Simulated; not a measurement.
A made-up structure of CH3BOSi, closed shell:

```
atom    x (Å)    y (Å)    z (Å)
  B1  -0.8435   0.9376  -0.3817
 Si2   0.9703  -0.8491   0.4051
  C3   0.6533  -0.0189  -1.2346
  O4   0.0619  -2.3139   0.0024
  H5  -1.8817   0.4091  -0.1093
  H6  -0.7340   2.1159  -0.1745
  H7   1.6448  -0.6976   1.6454
```

It is relaxed with PBE-D4/def2-SVP and then PBE0-D4/def2-TZVP. Atoms count as bonded within 1.22 times the sum of their covalent radii (H–H: 0.88 Å). The end point is not checked to be a true minimum.

(1) Does its bonding change? (A judgement: the text doesn't fix the answer.)

Results:

(1) The calculation gives: Yes. Formed: B1–Si2, B1–C3, B1–O4, C3–H6; broken: B1–H6.

Where it ends: The first stage lowers the energy by 5.98 eV in 47 steps. It ends as CH₃BOSi ([CH]1[BH]2[O][SiH]12):
B1  (-0.902, -0.093, -0.486)
Si2  (0.841, -0.555, 0.500)
C3  (0.086, 0.915, 0.114)
O4  (-0.359, -1.425, -0.217)
H5  (-1.932, 0.021, -1.075)
H6  (0.151, 1.985, 0.186)
H7  (1.984, -1.264, 1.132)
(Å)

Labels in which every atom is bracketed show which atoms are joined, not bond orders.

For scale, one of the runs: PBE0-D4/def2-TZVP relaxation, 148 basis functions, launched by `dft run in.yaml --threads 2 --pin off --events-out ev --progress --plain --max-ram 4352MiB`. The run took about 26 s on 2 CPU threads of an Arm Neoverse V1 (shared host).
